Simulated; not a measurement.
Th III, 88 electrons, occupied as [Rn] 5f1 6d1.

All-electron calculation, scalar-relativistic Kohn-Sham, r2SCAN, spin-polarised, spherical densities, finite nucleus; open shells are filled with parallel spins first (spin-orbit coupling, left out, can overturn this in heavy ions); meta-GGA in the generalised Kohn-Sham scheme; Fermi nuclear charge, rms radius 5.7848 fm. Program: a radial shooting solver on a logarithmic mesh with Libxc functionals.

Energy parts (hartree):
total: -26435.9662
kinetic: 30782.6066
electron-nucleus: -66609.5669
Hartree: 9844.7121
exchange-correlation: -453.7181

Orbitals (lengths in bohr, moments of r in powers of bohr; <r^-3> diverges for s and p1/2):
orbital  occ.  eigenvalue (hartree)       <r^4>  <r^-3>      <r^2>   <1/r>
1s down     1             -4044.089   2.204e-07       -  0.0002786   117.9
1s up       1             -4044.089   2.204e-07       -  0.0002786   117.9
2s up       1             -751.5033  0.00003049       -   0.004173   27.80
2s down     1             -751.5025  0.00003049       -   0.004173   27.80
2p up       3             -629.2363  0.00002718   43300   0.003690   23.49
2p down     3             -629.2358  0.00002718   43300   0.003690   23.49
3s up       1             -189.1067    0.001075       -    0.02669   10.28
3s down     1             -189.1032    0.001075       -    0.02669   10.28
3p up       3             -154.8367    0.001264   10440    0.02841   9.053
3p down     3             -154.8329    0.001264   10440    0.02841   9.054
3d up       5             -123.9371   0.0009765    1179    0.02365   8.411
3d down     5             -123.9339   0.0009765    1179    0.02365   8.411
4s up       1             -48.08313     0.02202       -     0.1240   4.468
4s down     1             -48.08087     0.02202       -     0.1241   4.468
4p up       3             -36.83501     0.03026    2707     0.1439   3.958
4p down     3             -36.83340     0.03026    2707     0.1439   3.957
4d up       5             -25.08221     0.03857   277.7     0.1580   3.571
4d down     5             -25.08026     0.03857   277.6     0.1580   3.571
4f up       7             -12.52009     0.04702   61.04     0.1612   3.219
4f down     7             -12.51651     0.04698   61.04     0.1611   3.219
5s up       1             -10.86770      0.4207       -     0.5471   1.983
5s down     1             -10.85498      0.4198       -     0.5465   1.985
5p up       3              -7.45267      0.6913   610.8     0.6943   1.718
5p down     3              -7.43507      0.6896   612.3     0.6934   1.720
5d up       5              -3.72768       1.499   50.39     0.9898   1.414
5d down     5              -3.70425       1.493   50.58     0.9876   1.416
6s up       1              -2.10101       10.65       -      2.725  0.8399
6s down     1              -2.07145       10.60       -      2.718  0.8414
6p up       3              -1.28580       24.18   97.58      4.056  0.6756
6p down     3              -1.24882       23.56   99.26      4.007  0.6801
6d up       1              -0.51135       133.1   4.709      9.149  0.4472
5f up       1              -0.50020       26.41   4.047      3.441  0.8113
5f down     0              -0.45726       23.00   4.246      3.222  0.8304
6d down     0              -0.44696       133.5   5.098      8.980  0.4581

The highest occupied level is 5f up at -13.611 eV. The density falls to 0.001 e/bohr^3 at r = 4.12 bohr.

The run behind this took 0.27 s (wall time) on one thread (processor not recorded).
